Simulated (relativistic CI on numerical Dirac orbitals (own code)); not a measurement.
**One change at a time: Bk24+**

Base calculation: Dirac-Coulomb-Breit CI, orbitals from a KLI potential per configuration, model QED (radiative potential, 1s self-energy scaled to tabulated hydrogen-like ionisation energies), unscaled Slater integrals.

Configuration list (outside the closed core [Kr] 4d10 4f14): 5s2.5p6.5d5, 5s2.5p6.5d4.5f, 5s2.5p5.5d6, 5s2.5p6.5d4.6p, 5s2.5p6.5d3.5f.6s, 5s2.5p6.5d3.6s.6p, 5s2.5p6.5d3.6s2, 5s2.5p6.5d2.5f.6s2, 5s2.5p6.5d2.6s2.6p, 5p6.5d7, 5p5.5d8. Double excitations out of closed p, d and f shells are left out; levels of such configurations are missing from the list, as are those of other unlisted configurations, and high levels can miss mixing partners.

The lowest level and the first level of each name with at least 55 % of one term (blank where a level has no safe partner in the second run):

| Level | Base (cm⁻¹) | Shift (cm⁻¹) |
| --- | --- | --- |
| 5s2.5p6.5d5 4P_5/2 | 0 | 0 |
| 5s2.5p6.5d5 2D_3/2 | 179528 | -274 |
| 5s2.5p6.5d5 4D_1/2 | 236976 | -501 |
| 5s2.5p6.5d5 2I_13/2 | 240272 | -498 |
| 5s2.5p6.5d5 2G_7/2 | 262322 | -498 |
| 5s2.5p6.5d5 4F_5/2 | 263587 | -497 |
| 5s2.5p6.5d5 2G_9/2 | 297091 | -503 |
| 5s2.5p6.5d5 2P_3/2 | 327655 | -493 |
| 5s2.5p6.5d5 2D_5/2 | 332007 | -563 |
| 5s2.5p5.5d6 4H°_13/2 | 1130988 | +975 |
| 5s2.5p5.5d6 4I°_15/2 | 1157049 | +982 |

At this charge energies of transitions that change n are usually good to better than 1 %, and those within a shell (Δn = 0) to a few per cent. Terms inside the open d or f shell come out 10 to 20 % too wide with unscaled integrals.

Task: One thing was changed in a second run, which moved the levels as shown. Which?
A. Breit term removed
B. QED terms removed
C. valence Slater integrals scaled by 0.9
D. configuration mixing switched off

Result: B. QED terms removed. QED shifts follow the density of s (and p1/2) electrons at the nucleus, so configurations move by their count of such electrons; where none moves, the smaller shifts of p3/2 electrons and of j = l + 1/2 against j = l − 1/2 set the pattern.

LS names give the leading component of a level, which can be under half, so a name can repeat, a term be missing and a line seem to break the LS rules.

Run times: of two timed runs behind this, the shorter took 0.85 s of wall time and the longer 1 s, on one thread of Intel Xeon 6975P-C (Granite Rapids). The hosts were shared with other jobs, which can slow a run.
